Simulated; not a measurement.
Species: Nd3+. Configuration: [Xe] 4f3 (the NIST ground configuration). Method: non-relativistic Kohn-Sham, exchange-only B88, spin-polarised, spherical densities, point nucleus; open shells are filled with parallel spins first (spin-orbit coupling, left out, can overturn this in heavy ions); relativity is left out, which matters for an element this heavy; computed with a radial shooting solver on a logarithmic mesh with Libxc functionals.

Local quantities along the radius. ELF = 1/(1 + alpha^2) is the electron localisation function; alpha = (tau - tau_W)/tau_unif compares the Pauli kinetic energy density with that of the uniform gas (summed over spins); -r V(r) is the screened charge that the Kohn-Sham potential of spin up presents (atomic units); 4 pi r^2 rho is in e/bohr; r v_xc is r times the local exchange-correlation potential of spin up (hartree bohr).

r (bohr)	ELF	alpha	-r V(r)	4 pi r^2 rho	r v_xc
0.001681	0.999	0.02362	59.51	4.453	-0.1218
0.001926	0.999	0.02457	59.43	5.676	-0.1330
0.002225	0.999	0.02578	59.34	7.304	-0.1463
0.002549	0.999	0.02717	59.23	9.222	-0.1603
0.002944	0.999	0.02897	59.11	11.73	-0.1770
0.003372	0.999	0.03105	58.97	14.63	-0.1944
0.003864	0.999	0.03363	58.81	18.10	-0.2136
0.004462	0.999	0.03707	58.63	22.47	-0.2359
0.005112	0.998	0.04121	58.42	27.29	-0.2587
0.005904	0.998	0.04688	58.17	33.12	-0.2848
0.006764	0.997	0.05394	57.91	39.24	-0.3110
0.007749	0.996	0.06333	57.60	45.81	-0.3385
0.00895	0.994	0.07698	57.23	53.00	-0.3685
0.01025	0.991	0.09506	56.84	59.66	-0.3971
0.01184	0.985	0.1226	56.37	66.09	-0.4270
0.01357	0.975	0.1611	55.87	71.06	-0.4539
0.01554	0.954	0.2186	55.31	74.51	-0.4785
0.01795	0.911	0.3122	54.65	76.13	-0.5013
0.02057	0.833	0.4482	53.95	75.69	-0.5189
0.02375	0.695	0.6628	53.12	73.53	-0.5336
0.02721	0.533	0.9366	52.26	70.78	-0.5445
0.03117	0.397	1.234	51.30	68.57	-0.5549
0.036	0.326	1.438	50.18	68.36	-0.5707
0.04125	0.336	1.405	49.03	71.30	-0.6006
0.04764	0.423	1.168	47.72	78.00	-0.6581
0.05458	0.549	0.9061	46.38	86.68	-0.7288
0.06253	0.663	0.7134	44.92	95.34	-0.7979
0.07221	0.726	0.6136	43.25	101.3	-0.8563
0.08273	0.723	0.6193	41.55	101.7	-0.8920
0.09478	0.649	0.7348	39.75	96.46	-0.9075
0.1095	0.504	0.9919	37.73	87.54	-0.9070
0.1254	0.380	1.278	35.74	80.28	-0.9048
0.1448	0.355	1.347	33.55	78.10	-0.9315
0.1659	0.451	1.103	31.46	81.86	-1.011
0.1901	0.606	0.8071	29.35	87.48	-1.111
0.2196	0.722	0.6210	27.08	88.60	-1.182
0.2515	0.743	0.5877	24.95	80.50	-1.192
0.2905	0.638	0.7531	22.71	63.61	-1.141
0.3328	0.386	1.261	20.64	46.63	-1.056
0.3813	0.212	1.927	18.59	36.02	-0.9798
0.4404	0.282	1.596	16.54	34.53	-1.028
0.5045	0.546	0.9121	14.74	38.41	-1.197
0.5827	0.730	0.6083	12.87	40.76	-1.302
0.6675	0.749	0.5784	11.21	37.28	-1.310
0.7648	0.659	0.7199	9.728	29.29	-1.252
0.8832	0.453	1.100	8.371	20.11	-1.148
1.012	0.287	1.576	7.284	13.93	-1.056
1.169	0.288	1.572	6.338	10.62	-1.013
1.339	0.464	1.075	5.628	9.176	-1.027
1.534	0.672	0.6994	5.041	7.885	-1.026
1.772	0.766	0.5526	4.528	6.001	-0.9685
2.03	0.754	0.5719	4.146	3.979	-0.8644
2.344	0.644	0.7437	3.839	2.141	-0.7222
2.685	0.437	1.136	3.626	0.9872	-0.5829
3.077	0.195	2.030	3.474	0.3732	-0.4602
3.553	0.048	4.467	3.360	0.1050	-0.3569
4.071	0.008	11.27	3.281	0.02464	-0.2799
4.701	0.001	37.33	3.214	0.003930	-0.2138
5.386	0.000	147.1	3.165	0.0005032	-0.1647

On this mesh the ELF has minima near r = 0.036, 0.14, 0.38, 1.0 bohr, which separate the shells, and maxima near 0.072 (0.73), 0.25 (0.74), 0.67 (0.75), 1.8 (0.77).

Run time: the calculation behind this took 0.21 s on one thread (processor not recorded).
